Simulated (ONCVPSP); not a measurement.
curium (Cm) ONCV: all-electron and pseudo phase curves

- Element: Cm (Z = 96)
- Generator: ONCVPSP 4.0.1
- Type: optimised norm-conserving Vanderbilt (ONCV)
- Functional: PBE
- Relativity: scalar-relativistic
- Frozen core: [Xe] 4f14 5d10
- Valence charge: 18
- Reference configuration: 5f7 6s2 6p6 6d1 7s2
- Partial waves: 6s+7s: rc 2.15 bohr, ncon 4, nbas 8, qcut 6.5 1/bohr, 2 projectors; 6p: rc 1.80 bohr, ncon 3, nbas 7, qcut 5.3 1/bohr, 2 projectors, debl 0.5 Ha; 6d: rc 4.00 bohr, ncon 4, nbas 9, qcut 3.1 1/bohr, 2 projectors, debl 0.9 Ha; 5f: rc 1.40 bohr, ncon 3, nbas 8, qcut 10 1/bohr, 2 projectors, debl 1 Ha
- Local potential: polynomial inside 1.35 bohr (lpopt 5, dvloc0 0 Ha)
- Core correction: none

In the p channel the program set the typed energies aside and used -0.954, 0.250 Ha.

The phase is arctan(r·R′/R) of the radial function R(r), unwrapped; energies in Ha, scanned from -4 to 5 Ha. A pole is an energy at which the radial function vanishes at the test radius. The pseudo phase is shifted by a multiple of π to meet the all-electron one at the reference energy, and phase errors are pseudo minus all-electron; the curves can meet again beyond the range given. Levels narrower than the energy grid can be missing from the lists of poles. Where the grid stepped over a known ghost or core level, its pole and its step of π were put in at the level’s energy.

| channel | radius (bohr) | reference energy (Ha) | poles, all-electron | poles, pseudo | unbroken range about the reference energy with phases within 0.05 rad | phase error 1 Ha above the reference energy (rad) |
| --- | --- | --- | --- | --- | --- | --- |
| s | 2.18 | -0.17 | -1.80, 4.09 | -2.33, -1.80, 4.04 | above -2.3 | -0.001 |
| p | 1.82 | -0.95 | 0.79 | 0.79, 3.32 | below 2.8 | +0.000 |
| d | 4.06 | -0.07 | 0.05, 1.39, 3.61 | 0.05, 1.41, 4.29 | below 2.0 | +0.000 |
| f | 1.42 | -0.25 | 1.13 | 1.13 | the whole range | -0.000 |

Note: ghosts flagged at negative energy: s at -63.5 eV; GHOST(+) flagged for d at 60.3 eV, p at 90.0 eV. A true bound ghost makes a file unfit for plane-wave use.

Phases in the f channel:

```
E (Ha)  all-electron  pseudo
 -3.98         1.206   1.206
 -3.74         1.186   1.186
 -3.50         1.163   1.163
 -3.26         1.135   1.135
 -3.02         1.102   1.102
 -2.78         1.061   1.061
 -2.54         1.010   1.010
 -2.30         0.942   0.942
 -2.06         0.851   0.851
 -1.82         0.724   0.724
 -1.58         0.538   0.537
 -1.34         0.265   0.265
 -1.10        -0.103  -0.103
 -0.86        -0.498  -0.499
 -0.62        -0.823  -0.824
 -0.38        -1.052  -1.052
 -0.14        -1.208  -1.208
  0.10        -1.319  -1.319
  0.34        -1.401  -1.401
  0.58        -1.464  -1.464
  0.82        -1.516  -1.516
  1.06        -1.559  -1.559
  1.30        -1.597  -1.597
  1.54        -1.632  -1.632
  1.78        -1.664  -1.664
  2.02        -1.695  -1.695
  2.26        -1.726  -1.726
  2.50        -1.758  -1.758
  2.74        -1.791  -1.791
  2.98        -1.827  -1.827
  3.22        -1.868  -1.867
  3.46        -1.914  -1.913
  3.70        -1.969  -1.968
  3.94        -2.036  -2.033
  4.18        -2.119  -2.115
  4.42        -2.228  -2.221
  4.66        -2.371  -2.361
  4.90        -2.564  -2.547
```

Run time: the ONCVPSP run behind this took 4.8 s on one thread (processor not recorded).
